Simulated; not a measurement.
Basis-set extrapolation for `C[SiH](O)[SiH2]O` (PBE0-D4/def2-TZVP geometry, frozen core). Multiplicity 1, RHF reference.

```
                      def2-TZVPP   def2-QZVPP
                 HF  -770.328171  -770.355862
    MP2 correlation    -0.907791    -0.978120
CCSD(T) correlation    -0.990831      not run
```

Energies in hartree. Use E(X) = E(∞) + A·exp(−7.88·√X) for Hartree–Fock and E(X) = E(∞) + B·X^(−2.97) for correlation, with X = 3 and 4, and add CCSD(T) minus MP2 of the smaller set to the MP2 limit.

What is the CCSD(T) energy at the basis-set limit?

HF limit: -770.355862 + (-0.027691) × 0.13774 = -770.35968. MP2 limit: -0.978120 + (-0.070329) × 0.74074 = -1.03022. Higher-order term: -0.990831 − (-0.907791) = -0.08304. Total: -771.47294 hartree, 404.2 kJ/mol below CCSD(T)/def2-TZVPP.

Wall times of runs on this molecule (13 atoms): PBE0-D4/def2-TZVPP single point, 1.9 s; PBE0-D4/def2-TZVP relaxation, 26 s. They ran on one NVIDIA H100 GPU, with 2 threads of AMD EPYC 7R13. The hosts and some GPUs were shared, and the program was a development build.
